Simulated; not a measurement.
Basis-set extrapolation for `C=CB(C)C` (PBE0-D4/def2-TZVP geometry, frozen core, the Gaussian-basis code of the program). Multiplicity 1, RHF reference.

```json
{"": "HF", "def2-TZVPP": "-181.458962", "def2-QZVPP": "-181.467395"}
{"": "MP2 correlation", "def2-TZVPP": "-0.777801", "def2-QZVPP": "-0.826539"}
{"": "CCSD(T) correlation", "def2-TZVPP": "-0.866650", "def2-QZVPP": "not run"}
```

Energies in hartree. Use E(X) = E(∞) + A·exp(−7.88·√X) for Hartree–Fock and E(X) = E(∞) + B·X^(−2.97) for correlation, with X = 3 and 4, and add CCSD(T) minus MP2 of the smaller set to the MP2 limit.

What is the CCSD(T) energy at the basis-set limit?

HF limit: -181.467395 + (-0.008433) × 0.13774 = -181.46856. MP2 limit: -0.826539 + (-0.048738) × 0.74074 = -0.86264. Higher-order term: -0.866650 − (-0.777801) = -0.08885. Total: -182.42005 hartree, 247.9 kJ/mol below CCSD(T)/def2-TZVPP.

Wall times of runs on this molecule (14 atoms): PBE0-D4/def2-TZVPP single point, 3.1 s; CCSD(T)/def2-TZVPP single point, 3.7 min. They ran on 4 threads of Arm Neoverse V2. The hosts were shared, and the program was a development build.
